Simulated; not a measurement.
`BC(B)=C` + `[AlH2][SH]` → `B[S][AlH2]` + `BC=C`  (ligand exchange at a B–C bond)

Gas-phase electronic energies from the program, PBE0-D4/def2-TZVP geometries. CBS: MP2 limit from def2 TZ/QZ plus the TZ coupled-cluster correction, frozen cores. This one scheme is used for every species. DFT in def2-TZVPP.

`BC(B)=C`:

Cartesian coordinates in Å:
```
B -1.058 -0.136 1.111
C 0.003 -0.014 -0.010
B 0.802 1.271 -0.335
C 0.251 -1.112 -0.760
H -1.327 0.790 1.818
H -1.625 -1.181 1.277
H 1.603 1.260 -1.229
H 0.639 2.281 0.286
H 0.983 -1.105 -1.566
H -0.271 -2.053 -0.593
```

`[AlH2][SH]`:

```xyz
5

Al   -0.450    0.453    0.128
S     0.857   -1.239    0.558
H    -1.372    0.951    1.309
H    -0.418    1.094   -1.317
H     1.383   -1.259   -0.678
```

`B[S][AlH2]`:

Cartesian coordinates in Å:
```
B 0.102 -1.539 -0.072
S -0.185 -0.282 -1.309
Al -0.115 1.510 -0.026
H 0.262 -1.259 1.077
H 0.126 -2.673 -0.443
H 0.140 1.343 1.522
H -0.330 2.899 -0.749
```

`BC=C`:

Cartesian coordinates in Å:
```
B -0.433 -0.638 1.027
C 0.532 -0.146 -0.059
C 0.121 0.723 -0.992
H -1.560 -0.229 1.024
H -0.094 -1.414 1.873
H 1.566 -0.485 -0.103
H -0.901 1.091 -0.992
H 0.770 1.097 -1.779
```

Question: Is it downhill or uphill in electronic energy at CCSD(T)/CBS, and by how much? (An estimate is asked.)

Answer: The calculation gave: Downhill: ΔE = -67.9 kJ/mol.

Question: What do these levels give: BLYP-D4, PBE0-D4, r2SCAN0-D4, ωB97M-V, HF/def2-TZVPP, CCSD/def2-TZVPP? (Estimate.)

Answer: Computed: BLYP-D4 -68.7, PBE0-D4 -70.1, r2SCAN0-D4 -69.4, ωB97M-V -66.0, HF/def2-TZVPP -55.9, CCSD/def2-TZVPP -65.0 kJ/mol.

Largest T1 diagnostic among the species: 0.014.

In def2-TZVPP, CCSD(T) changes the Hartree–Fock value by −11.4 kJ/mol (the triples alone add −2.4 kJ/mol) and MP2 changes it by −13.0 kJ/mol. Leaving LDA and LC-ωPBE aside and taking each functional with its dispersion term where it has one, the values, not all of them listed here, spread over 9.8 kJ/mol, from PBE-D4 to BHLYP-D4. At CCSD(T), def2-SVP lies −4.2 kJ/mol from the extrapolated value and def2-TZVPP +0.6 kJ/mol.

Wall-clock times of runs on species here (5 to 10 atoms): CCSD(T)/def2-SVP single point (4 runs), 0.5 to 2 s each; BHLYP-D4/def2-TZVPP single point (4 runs), 1.5 to 2.1 s each; PBE0-D4/def2-TZVPP single point (4 runs), 1.6 to 2.1 s each; B97M-V/def2-TZVPP single point (4 runs), 4.3 to 8.5 s each; PBE0-D4/def2-TZVP relaxation (4 runs), 9 to 15 s each; PBE0-D4/def2-TZVP vibrational analysis (4 runs), 32 to 78 s each. They ran on 2 threads of AMD EPYC 9B14 or Arm Neoverse V1 (where recorded). Some hosts were shared, so the times are rough. The program was a development build.
